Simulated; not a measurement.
Results of a calculation; reference values are marked as such.
Spin polarisation of the 4d2 shell in neutral zirconium. Start: [Kr] 4d(up 1, down 1) 5s2; electrons of 4d are moved from spin down to spin up, other shells keep equal spins. Level of theory: scalar-relativistic Kohn-Sham, r2SCAN, spin-polarised, spherical densities, finite nucleus; meta-GGA in the generalised Kohn-Sham scheme; Fermi nuclear charge, rms radius of each element as measured or else 0.836 A^(1/3) + 0.57 fm (a radial shooting solver on a logarithmic mesh with Libxc functionals). Estimate the energy gained and the exchange splitting at a moment of 2 Bohr magnetons.

Answer. At moment 2 the spin-polarisation energy is -0.840 eV and the 4d exchange splitting 1.675 eV, that is 0.837 eV per Bohr magneton; E = -I m^2/4 would give I = 0.840 eV.

Timing: of two timed runs behind this, the shorter needed 0.24 s of wall time and the longer 0.26 s, on one thread (processor not recorded).
